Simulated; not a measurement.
Reaction (cleavage of the Ge–Ge bond): `[F][GeH2][GeH3]` + `CC#CO` → `CC#C[O][GeH3]` + `[F][GeH3]`

Isolated molecules relaxed with PBE0-D4/def2-TZVP; ΔE leaves out vibrations. CBS: MP2 limit from def2 TZ/QZ plus the TZ coupled-cluster correction, frozen cores. DFT in def2-TZVPP. B3LYP here is the variant with VWN-RPA as its local correlation; programs differ in this. For Ge outer-core shells are correlated without core-valence functions, which leaves a few kJ/mol of doubt a bond. Scalar relativity is left out up to krypton. Each species was taken in one conformer, which may not be the lowest.

**Question.** Is it downhill or uphill in electronic energy at CCSD(T)/CBS, and by how much? (Estimate.)

**Answer.** The program gave: Downhill: ΔE = -7.5 kJ/mol.

**Question.** What do these levels give: PBE-D4, r2SCAN-D4, PBE0-D4, B3LYP-D4, ωB97M-V, PBE, PBE0, HF/def2-TZVPP, MP2/def2-TZVPP, SCS-MP2/def2-QZVPP, HF/CBS(def2), MP2/CBS(def2)? (Best estimate.)

**Answer.** Computed: PBE-D4 4.0, r2SCAN-D4 -6.2, PBE0-D4 1.7, B3LYP-D4 -8.3, ωB97M-V -7.5, PBE 4.9, PBE0 2.4, HF/def2-TZVPP -27.0, MP2/def2-TZVPP -17.4, SCS-MP2/def2-QZVPP -20.2, HF/CBS(def2) -28.4, MP2/CBS(def2) -12.2 kJ/mol.

Largest T1 diagnostic among the species: 0.012.

In def2-TZVPP, CCSD(T) changes the Hartree–Fock value by +14.3 kJ/mol (the triples alone add −0.3 kJ/mol) and MP2 changes it by +9.6 kJ/mol.

Wall-clock times of runs on species here (5 to 11 atoms): PBE-D4/def2-TZVPP single point (4 runs), 1.4 to 2.6 s each; PBE0-D4/def2-TZVP vibrational analysis (3 runs), 36 to 56 s each. They ran on 2 to 4 threads of various Arm Neoverse and Intel Xeon processors (where recorded). Some hosts were shared, so the times are rough. The program was a development build.
